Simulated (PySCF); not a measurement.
Species: C3H4GeO.
Numbering: `[CH:1]#[C:2][GeH2:3][CH:4]=[O:5]` (hydrogens: H6 on C1; H7, H8 on Ge3; H9 on C4)

Level: PBE0/pcSseg-1 and CAM-B3LYP/def2-SVPD in PySCF, non-relativistic, on one gas-phase PBE0-D3(BJ)/def2-SVP geometry that isn't relaxed in the solvent. The solvent is an IEF-PCM continuum (cavity from Bondi-type radii × 1.2). The model holds no explicit solvent molecules, cavitation or dispersion. Spin–orbit coupling is left out although an atom past zinc is present.

Gas phase at PBE0/pcSseg-1: HOMO -7.15 eV, LUMO -1.66 eV, dipole 2.22 D.

Task: What does the continuum do to the energy, the frontier levels and the dipole at PBE0/pcSseg-1 in chloroform?

Result: 
```
   solvent      ε  E(solvent) − E(gas) (kJ/mol)  polarisation term (kJ/mol)  distortion of the solute (kJ/mol)  HOMO (eV)  LUMO (eV)  dipole (D)
chloroform  4.711                        -15.17                      -16.64                               1.47      -7.11      -1.57        2.60
```

Polarisation term: ½ Σ q·V over the induced surface charges. Distortion: the rise of the solute's own energy as its density leaves the gas-phase optimum.

Task: Which radius a makes the point-dipole formula ΔE = −[(ε − 1)/(2ε + 1)]·μ²/a³ give the value in chloroform, with the gas-phase dipole?

Result: μ = 0.875 au and |ΔE| = 0.00578 Eh give a = 1.91 Å; the farthest nucleus lies 3.57 Å from the centroid of the nuclei, so such a sphere wouldn't even hold the nuclei. The formula assumes a rigid point dipole at the centre of a sphere.

Task: Which Mulliken charges (PBE0/pcSseg-1) respond most in chloroform (means over atoms taken as equivalent)?

Result: 
```csv
atoms,environment,gas (e),solvent (e),change
O5,carbonyl oxygen,-0.320,-0.358,-0.038
H9,formyl hydrogen,+0.108,+0.126,+0.018
H6,alkyne hydrogen,+0.090,+0.107,+0.017
C2,alkyne carbon,-0.197,-0.214,-0.017
C4,carbonyl carbon,-0.002,+0.009,+0.011
C1,terminal alkyne carbon,-0.275,-0.283,-0.008
H7/H8,Ge–H hydrogen,+0.025,+0.032,+0.007
Ge3,germanium bonded to 2 C and 2 H,+0.545,+0.548,+0.003
```

Gas phase at CAM-B3LYP/def2-SVPD: HOMO -8.60 eV, LUMO -0.61 eV, dipole 2.42 D.

Task: What does the continuum do to the energy, the frontier levels and the dipole at CAM-B3LYP/def2-SVPD in chloroform?

Result: 
```tsv
solvent	ε	E(solvent) − E(gas) (kJ/mol)	polarisation term (kJ/mol)	distortion of the solute (kJ/mol)	HOMO (eV)	LUMO (eV)	dipole (D)
chloroform	4.711	-15.85	-17.66	1.81	-8.56	-0.51	2.87
```

Task: How does the static polarisability (CAM-B3LYP/def2-SVPD, frozen core, with the continuum's full static response) change?

Result: 
```tsv
medium	isotropic (au)	principal values (au)	⟨r²⟩ of the electrons (bohr²)
gas	67.9	50.7, 63.2, 89.6	730.7
chloroform	82.6	62.4, 77.4, 107.9	730.9
```

The isotropic value in chloroform is 1.22 times the gas-phase one; no cavity-field correction is applied. ⟨r²⟩ is taken about the centre of nuclear charge.

Conformer computed: `[CH:1]#[C:2][GeH2:3][CH:4]=[O:5]`: C2–Ge3–C4–O5 -166°.

Wall-clock times with 9 atoms in the input: PBE0/pcSseg-1 NMR shielding (2 runs), 11 to 15 s each; TDDFT CAM-B3LYP/def2-SVPD (2 runs), 16 to 61 s each. They ran on one thread of Arm Neoverse V1. Each time covers all that its run computed. The hosts were shared, so the times are rough.
